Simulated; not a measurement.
Relaxation path of Ga2H4O2 (drawn as [OH][GaH][O][GaH2]). Level of theory: B3LYP (VWN5)/def2-TZVP, restricted.

```xyz
8

Ga    -1.2096     0.5102     0.4818
O     -0.1063    -0.7652     1.2555
Ga     1.3485    -1.1300    -0.0199
O     -0.8924     2.0248    -0.3199
H     -2.7669    -0.1016     0.2840
H      2.6015    -0.3329     0.3094
H      1.2281    -2.2546    -0.9802
H     -0.2030     2.0492    -1.0107
```
Charge 0, spin multiplicity 1.

Energy above the end point at the optimiser's evaluations (trial steps that it rejected included):

(evaluation, kcal/mol): (1, 26.49); (6, 1.07); (11, 0.77); (16, 0.35); (21, 0.24); (26, 0.19); (31, 0.13); (36, 0.09); (41, 0.03); (46, 0.01); (51, 0.00); (56, 0.00)

Distances along the way (Å):

```json
[
 {"evaluation": "1", "O2–Ga3": "1.97", "Ga1–H5": "1.68", "Ga3–H7": "1.48"},
 {"evaluation": "12", "O2–Ga3": "1.78", "Ga1–H5": "1.55", "Ga3–H7": "1.56"},
 {"evaluation": "23", "O2–Ga3": "1.78", "Ga1–H5": "1.55", "Ga3–H7": "1.56"},
 {"evaluation": "34", "O2–Ga3": "1.79", "Ga1–H5": "1.55", "Ga3–H7": "1.57"},
 {"evaluation": "45", "O2–Ga3": "1.79", "Ga1–H5": "1.55", "Ga3–H7": "1.56"},
 {"evaluation": "56", "O2–Ga3": "1.79", "Ga1–H5": "1.55", "Ga3–H7": "1.56"}
]
```

Outcome: the intended bonds are there; minimum (Cs).
